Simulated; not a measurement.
Program: an electronic-structure code.

Input file:

```yaml
crystal:
  periodic: [false, false, false]
  atoms:
    - { symbol: Si, position_ang: [-0.90118, 1.39672, -0.97084] }
    - { symbol: C, position_ang: [0.0879, 0.10989, -0.21693] }
    - { symbol: Si, position_ang: [1.47713, -1.02383, -0.03509] }
    - { symbol: C, position_ang: [-0.0286, -0.81437, 1.07324] }
    - { symbol: H, position_ang: [-0.42231, 2.01219, -2.19467] }
    - { symbol: H, position_ang: [-2.16419, 1.86819, -0.42757] }
    - { symbol: H, position_ang: [2.72325, -1.67523, -0.33931] }
    - { symbol: H, position_ang: [-0.82376, -1.55154, 1.07552] }
    - { symbol: H, position_ang: [0.05177, -0.32202, 2.03564] }
total_charge: 1
basis:
  gaussian: { orbitals: def2-SVP }
hamiltonian:
  xc: cam_b3lyp
neb:
  order_check: false
  images: 5
  f_tol: 0.05
  max_iterations: 8
  final_atoms:
    - { symbol: Si, position_ang: [-0.90118, 1.39672, -0.97084] }
    - { symbol: C, position_ang: [0.0879, 0.10989, -0.21693] }
    - { symbol: Si, position_ang: [1.47713, -1.02383, -0.03509] }
    - { symbol: C, position_ang: [-0.0286, -0.81437, 1.07324] }
    - { symbol: H, position_ang: [-0.12711, 0.86078, -0.97722] }
    - { symbol: H, position_ang: [-2.16419, 1.86819, -0.42757] }
    - { symbol: H, position_ang: [2.72325, -1.67523, -0.33931] }
    - { symbol: H, position_ang: [-0.82376, -1.55154, 1.07552] }
    - { symbol: H, position_ang: [0.05177, -0.32202, 2.03564] }
  initial_path: idpp
  optimiser: bfgs
```

Command:

```bash
$ dft run input.yaml --threads 2 --pin off --max-ram 3072MiB --backend cpu --events-out ev --progress --plain --runs-dir out
```

What does the program answer?

The program refused the input.

```
Error: YAML parse error: error: line 34 column 14: unknown variant `bfgs`, expected one of quadratic_models, fire, lbfgs
  --> <input>:34:14
   |
32 |     - { symbol: H, position_ang: [0.05177, -0.32202, 2.03564] }
33 |   initial_path: idpp
34 |   optimiser: bfgs
   |              ^ unknown variant `bfgs`, expected one of quadratic_models, fire, lbfgs
```

Run time: the CAM-B3LYP/def2-SVP path search behind this (9 atoms in its input) lasted 0.02 s of wall time on 2 threads of Arm Neoverse V2. The host was shared, and the program was a development build.
